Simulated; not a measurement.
Reactions of B2H6OSi (`BO[SiH2]B`).

Calculated with an electronic-structure code (gas phase, PBE0-D4/def2-TZVP geometries, no zero-point term in ΔE). CCSD(T)/CBS adds triple-zeta CCSD(T) − MP2 to the extrapolated MP2 energy (def2 sets, frozen cores). This one scheme is used for every species. Functionals use def2-TZVPP. Elements past krypton have def2 core potentials. For I, Se outer-core shells are correlated without core-valence functions, which leaves a few kJ/mol of doubt a bond. Scalar relativity is left out up to krypton. One conformer a species, not always the lowest.

| reaction | CCSD/CBS(def2) (kJ/mol) | r2SCAN-D4 (kJ/mol) | HF/CBS(def2) (kJ/mol) | B2PLYP (kJ/mol) |
| --- | --- | --- | --- | --- |
| `BO[SiH2]B` + `BS` → `BSB` + `B[SiH2]O` | 75 | 75 | 85 | 79 |
| `BO[SiH2]B` → `BOB` + `[SiH2]` | 180 | 205 | 166 | 177 |
| `BO[SiH2]B` + `CC(O)[SeH]` → `B[Se]C(C)O` + `BO[SiH3]` | -133 | -142 | -123 | -140 |
| `BO[SiH2]B` + `C=CCI` → `BC(=C)CI` + `B[SiH2]O` | 120 | 119 | 133 | 124 |
| `BO[SiH2]B` + H₂ → `BO[SiH3]` + BH₃ | -42 | -30 | -67 | -44 |

Task: Give the CCSD(T)/CBS values in the same order. (Estimate.)

Result: The calculation gave: 73, 183, -138, 118, -38 kJ/mol.

Largest T1 diagnostic: 0.015, for `BS`.

Wall times of runs on species here (2 to 12 atoms): PBE0-D4/def2-TZVPP single point (13 runs), 0.05 to 5.5 s each; PBE0-D4/def2-TZVP vibrational analysis (9 runs), 0.15 s to 2.2 min each. They ran on 2 to 4 threads of various AMD EPYC, Arm Neoverse and Intel Xeon processors (where recorded). Some hosts were shared, and the program was a development build.
